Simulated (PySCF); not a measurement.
A series of related molecules.

All values: PBE0/pcSseg-1 (PySCF) at GFN2-xTB geometries, gas phase, one conformer each.

(1) Rank by the highest IAO charge on any atom, highest value first.
A. `C1C[C@@H](N2CC2)[SiH2]1`
B. `C#C[C@]1(N2CC2)CC[SiH2]1`
C. `FC(F)[C@@]1(N2CC2)CC[SiH2]1`

(2) Rank by HOMO–LUMO gap, highest first.
A. `FC(F)[C@@]1(N2CC2)CC[SiH2]1`
B. `C#C[C@]1(N2CC2)CC[SiH2]1`
C. `C1[C@H]([SiH2]C1)N1CC1`
D. `[SiH3]C[C@@]1(N2CC2)CC[SiH2]1`

## Answers

(1) B (+0.761 e), C (+0.728 e), A (+0.647 e).

(2) A (6.97 eV), B (6.83 eV), D (6.64 eV), C (6.43 eV).

All values together:

```csv
SMILES,change,formula,μ (D),HOMO (eV),LUMO (eV),lowest IAO charge (e),highest IAO charge (e),lowest Hirshfeld charge (e),highest Hirshfeld charge (e)
C1C[C@@H](N2CC2)[SiH2]1,parent,C5H11NSi,0.83,-6.16,0.28,-0.539 (C),+0.647 (Si),-0.164 (C),+0.321 (Si)
CC#C[C@]1(N2CC2)CC[SiH2]1,H on C replaced by propynyl,C8H13NSi,1.24,-6.48,0.26,-0.540 (C),+0.756 (Si),-0.164 (C),+0.344 (Si)
[SiH3]C[C@@]1(N2CC2)CC[SiH2]1,H on C replaced by CH2SiH3,C6H15NSi2,1.07,-6.38,0.26,-0.554 (C),+0.718 (Si),-0.168 (C),+0.323 (Si)
NC[C@]1(N2CC2)CC[SiH2]1,H on C replaced by CH2NH2,C6H14N2Si,1.94,-6.29,0.62,-0.569 (N),+0.725 (Si),-0.205 (N),+0.320 (Si)
C=C[C@@]1(N2CC2)CC[SiH2]1,H on C replaced by vinyl,C7H13NSi,1.29,-6.40,0.12,-0.541 (C),+0.738 (Si),-0.164 (C),+0.344 (Si)
C#C[C@]1(N2CC2)CC[SiH2]1,H on C replaced by ethynyl,C7H11NSi,0.25,-6.73,0.10,-0.540 (C),+0.761 (Si),-0.163 (C),+0.350 (Si)
FC(F)[C@@]1(N2CC2)CC[SiH2]1,H on C replaced by CHF2,C6H11F2NSi,2.93,-6.74,0.23,-0.539 (C),+0.728 (Si),-0.166 (C),+0.338 (Si)
```

Conformers: `[CH2:1]1[CH2:2][C@@H:3]([N:4]2[CH2:5][CH2:6]2)[SiH2:7]1` with C2–C3–N4–C5 148°, Si7–C1–C2–C3 14°, C1–C2–C3–N4 -144°, C3–N4–C5–C6 -110°, C2–C3–Si7–C1 11°; `[CH3:1][C:2]#[C:3][C@:4]1([N:5]2[CH2:6][CH2:7]2)[CH2:8][CH2:9][SiH2:10]1` with C3–C4–N5–C6 -42°, C4–N5–C6–C7 111°, C3–C4–C8–C9 -140°, C4–C8–C9–Si10 15°, C8–C9–Si10–C4 -12°; `[SiH3:1][CH2:2][C@@:3]1([N:4]2[CH2:5][CH2:6]2)[CH2:7][CH2:8][SiH2:9]1` with Si1–C2–C3–N4 75°, C2–C3–N4–C5 52°, C3–N4–C5–C6 -115°, C2–C3–C7–C8 142°, C3–C7–C8–Si9 -16°, C7–C8–Si9–C3 13°; `[NH2:1][CH2:2][C@:3]1([N:4]2[CH2:5][CH2:6]2)[CH2:7][CH2:8][SiH2:9]1` with H–N1–C2–C3 -74° and 167°, N1–C2–C3–N4 -163°, C2–C3–N4–C5 -94°, C3–N4–C5–C6 -112°, C2–C3–C7–C8 -103°, C3–C7–C8–Si9 -10°, C7–C8–Si9–C3 8°; `[CH2:1]=[CH:2][C@@:3]1([N:4]2[CH2:5][CH2:6]2)[CH2:7][CH2:8][SiH2:9]1` with C1–C2–C3–N4 -161°, C2–C3–N4–C5 94°, C3–N4–C5–C6 113°, C2–C3–C7–C8 102°, C3–C7–C8–Si9 12°, C7–C8–Si9–C3 -10°; `[CH:1]#[C:2][C@:3]1([N:4]2[CH2:5][CH2:6]2)[CH2:7][CH2:8][SiH2:9]1` with C2–C3–N4–C5 32°, C3–N4–C5–C6 -110°, C2–C3–C7–C8 -140°, C3–C7–C8–Si9 15°, C7–C8–Si9–C3 -12°; `[F:1][CH:2]([F:3])[C@@:4]1([N:5]2[CH2:6][CH2:7]2)[CH2:8][CH2:9][SiH2:10]1` with F1–C2–C4–N5 64°, C2–C4–N5–C6 167°, C4–N5–C6–C7 -112°, C2–C4–C8–C9 102°, C4–C8–C9–Si10 11°, C8–C9–Si10–C4 -9°.

Problem. Give the shifts from the parent, `C1C[C@@H](N2CC2)[SiH2]1`.

Solution. 
```json
{"SMILES": "CC#C[C@]1(N2CC2)CC[SiH2]1", "change in μ (D)": "+0.41", "change in HOMO (eV)": "-0.32", "change in LUMO (eV)": "-0.02"}
{"SMILES": "[SiH3]C[C@@]1(N2CC2)CC[SiH2]1", "change in μ (D)": "+0.24", "change in HOMO (eV)": "-0.22", "change in LUMO (eV)": "-0.02"}
{"SMILES": "NC[C@]1(N2CC2)CC[SiH2]1", "change in μ (D)": "+1.11", "change in HOMO (eV)": "-0.13", "change in LUMO (eV)": "+0.34"}
{"SMILES": "C=C[C@@]1(N2CC2)CC[SiH2]1", "change in μ (D)": "+0.46", "change in HOMO (eV)": "-0.24", "change in LUMO (eV)": "-0.16"}
{"SMILES": "C#C[C@]1(N2CC2)CC[SiH2]1", "change in μ (D)": "-0.58", "change in HOMO (eV)": "-0.57", "change in LUMO (eV)": "-0.18"}
{"SMILES": "FC(F)[C@@]1(N2CC2)CC[SiH2]1", "change in μ (D)": "+2.10", "change in HOMO (eV)": "-0.58", "change in LUMO (eV)": "-0.05"}
```

Cost: 7 timed runs behind this (PBE0/pcSseg-1 NMR shielding; inputs of 18 to 24 atoms) took 52 s to 2 min of wall time each (median 90 s), on one thread of various Arm Neoverse processors. The hosts were shared, so the times are rough.
